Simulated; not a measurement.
Dispersion coefficients C6 (hartree bohr^6) between ground-configuration atoms and ions, from the Casimir-Polder integral (3/pi) of alpha_A(iw) alpha_B(iw). All-electron calculation, scalar-relativistic Kohn-Sham, LB94 model potential, spin-polarised, spherical densities, finite nucleus; open shells are filled with parallel spins first (spin-orbit coupling, left out, can overturn this in heavy ions); Fermi nuclear charge, rms radius of each element as measured or else 0.836 A^(1/3) + 0.57 fm. Program: a radial shooting solver on a logarithmic mesh with Libxc functionals. Response by self-consistent Sternheimer equations with the Hartree and adiabatic LDA kernel, the relativistic mass of each level held fixed and spin-orbit coupling left out. For heavy and open-shell atoms this level of theory can miss by tens of per cent.

C6     Yb2+   Bk2+   Fm2+   Re2+    Hf+   Fe2+     F+    Zr+
Yb2+  34.12
Bk2+  52.70  81.64
Fm2+  47.64  73.59  66.55
Re2+  49.24  76.75  68.77  73.14
Hf+   99.25  157.9  138.2  156.7  394.6
Fe2+  18.54  28.63  25.90  26.73  53.48  10.08
F+    10.56  16.28  14.76  15.13  29.56  5.747  3.289
Zr+   92.09  147.0  128.1  146.4  379.1  49.49  27.27  367.5

Static polarisabilities (bohr^3): Yb2+ ([Xe] 4f14) 6.750, Bk2+ ([Rn] 5f9) 11.28, Fm2+ ([Rn] 5f12) 9.187, Re2+ ([Xe] 4f14 5d5) 11.67, Hf+ ([Xe] 4f14 5d1 6s2) 42.59, Fe2+ ([Ar] 3d6) 3.459, F+ ([He] 2s2 2p4) 1.792, Zr+ ([Kr] 4d2 5s1) 46.70. The combination rule 2 Ca Cb / ((alpha_b/alpha_a) Ca + (alpha_a/alpha_b) Cb) gives 28.43 for Fe2+-Bk2+, against 28.63 from the integral.

Run times: 8 timed runs behind this needed 0.29 to 2.3 s of wall time each (median 1.5 s), on one thread (processor not recorded).
